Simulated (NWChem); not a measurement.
```csv
,SMILES,formula,geometry optimised at
A,[F][Cu],CuF,PBE-D3(BJ)/def2-SVP
B,F[Se]N,NH2SeF,PBE0/def2-SVP
C,[BeH][O]C,CH4BeO,PBE-D3(BJ)/def2-SVP
D,[CH3][AlH][SeH],CH5AlSe,B3LYP/6-31G* (spherical d)
```

Problem. Rank by lowest singlet excitation energy, lowest first, as NWChem gives it at B3LYP/6-31G*, TDA. Flexible species stand in one conformer each, which need not be the lowest.

Solution. A (1.25 eV), B (3.93 eV), D (5.15 eV), C (7.48 eV)
